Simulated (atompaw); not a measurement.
**iron (Fe): PAW (atompaw) pseudisation with PBE, scalar-relativistic reference atom.**

iron (Fe), PAW, made with atompaw 4.2.0.5 (PBE, scalar-relativistic). Core [Ar], reference 3d5 4s0 4p0 (charge +3). Waves: 4s (bound, empty): rc 2.15 bohr; 4s channel at -1.7 Ry: rc 2.15 bohr; 4p (bound, empty): rc 2.60 bohr; 4p channel at 1.3 Ry: rc 2.60 bohr; 3d (bound): rc 0.95 bohr; 3d channel at 1.95 Ry: rc 0.95 bohr. Local part: bessel scheme, radius 2.55 bohr. Core correction: smooth core density matched at 1.40 bohr. Augmentation charge: gaussian compensation charge, radius 2.35 bohr; PAW radius 2.60 bohr; waves and projectors: custom polynom2 7 10 vanderbiltortho.

Problem. Does the generator finish with these settings?

Solution. Yes, a potential is produced.

Problem. Is the overlap operator S = 1 + Σ q|β⟩⟨β| positive definite (Bessel basis up to 400 Ry)?

Solution. Yes: its lowest eigenvalue is 0.33 (s channel).

A Bessel basis up to 400 Ry misses an occupied level by 0.93 Ry, so cutoffs and ghosts were not judged.

Timing: the atompaw run behind this needed 4 s on one thread (processor not recorded).
